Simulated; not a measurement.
Several starts with the same atoms were relaxed. H9Si4, drawn as [SiH2][SiH2][SiH2][SiH3]. Multiplicity 2 throughout.

Start A:

```xyz
13

Si     1.9218     1.8236     0.6461
Si    -0.0903     1.5985    -0.3939
Si    -1.3248    -0.2730     0.2181
Si    -0.3816    -2.3508    -0.1460
H      2.8153     0.6583     0.7184
H      2.8133     2.9674     0.4413
H     -0.8648     2.8151    -0.0639
H     -0.0443     1.6522    -1.8727
H     -1.7150    -0.1279     1.6315
H     -2.6117    -0.1823    -0.4944
H      0.4041    -2.8192     0.9997
H     -1.4246    -3.3556    -0.3715
H      0.5028    -2.4063    -1.3128
```
Charge 0, spin multiplicity 2.

Calculation: B3LYP (VWN5)/def2-TZVP, unrestricted as run.

|  | start | first stationary point | final structure | point group; torsions Si1-Si2-Si3-Si4, Si2-Si3-Si4-H11 (°) | ΔE (kcal/mol) |
|---|---|---|---|---|---|
| A | torsions set: Si1-Si2-Si3-Si4 = -60 deg, Si2-Si3-Si4-H11 = 90 deg | minimum | same bonds | C1; -64, 61 | 1.3 |
| B | reference geometry (rough xTB geometry) | minimum | same bonds | C1; 180, -60 | 1.0 |
| C | torsions set: Si1-Si2-Si3-Si4 = 0 deg, Si2-Si3-Si4-H11 = 60 deg | minimum | same bonds | C1; 63, 58 | 1.3 |
| D | torsions set: Si1-Si2-Si3-Si4 = 0 deg, Si2-Si3-Si4-H11 = 180 deg | minimum | same bonds | C1; 63, 178 | 1.3 |
| E | flat 2D drawing taken as the geometry | saddle of order 3 (C2v; mode on H; against the end: Si–Si 2.22/2.55/2.57 against 2.34/2.35/2.36 Å; sorted bond angles differing by up to 70°, perhaps another electronic state) | same bonds | Cs; -179, -179 | 0.0 |
| F | torsions set: Si1-Si2-Si3-Si4 = 120 deg, Si2-Si3-Si4-H11 = 0 deg | minimum | same bonds | C1; 180, -59 | 1.0 |
| G | torsions set: Si1-Si2-Si3-Si4 = 0 deg, Si2-Si3-Si4-H11 = 90 deg | minimum | same bonds | C1; 63, 58 | 1.3 |

A symmetric start tends to keep its symmetry and may stop on a saddle point; such points were followed down their imaginary modes. ΔE is the electronic energy of the final structure above the lowest one found. Bonds are judged by distance (1.2 times the sum of covalent radii, 1.32 for bridging hydrogen, 1.5 where pieces are held stiffly; atoms across a flat four-ring of two O, N, S or halogen bridges, and doubly bridged s-block atoms, are not joined). A few starts can't show that the lowest structure is among them.
